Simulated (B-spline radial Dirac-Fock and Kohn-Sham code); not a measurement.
## Characteristic X-ray lines: Md⁺

System: Md⁺, configuration [Rn] 5f12 7s2 (not the ground configuration).

Level of theory: multi-electron Dirac-Fock with separately optimised hole states, Breit and Lamb-shift corrections added in first order; a radial finite-basis atomic code. A line energy is the difference of two single-hole energies; the list is a selection of electric-dipole transitions between resolved j subshells. The model has no electron correlation.

| line | energy (eV) | wavelength (Å) |
| --- | --- | --- |
| K-N3 | 144092.5 | 0.086045 |
| K-N2 | 143694.8 | 0.086283 |
| K-M3 | 139958.5 | 0.088586 |
| K-M2 | 138512.1 | 0.089511 |
| K-L3 | 124165.9 | 0.099854 |
| K-L2 | 118083.4 | 0.10500 |
| L1-O3 | 28109.8 | 0.44107 |
| L2-O4 | 27277.9 | 0.45452 |
| L1-N3 | 26968.3 | 0.45974 |
| L1-N2 | 26570.7 | 0.46662 |
| L2-N4 | 26327.8 | 0.47092 |
| L2-N1 | 25407.6 | 0.48798 |

Values without a named source are computed, but for edge energies of neutral atoms, which are taken from tables.
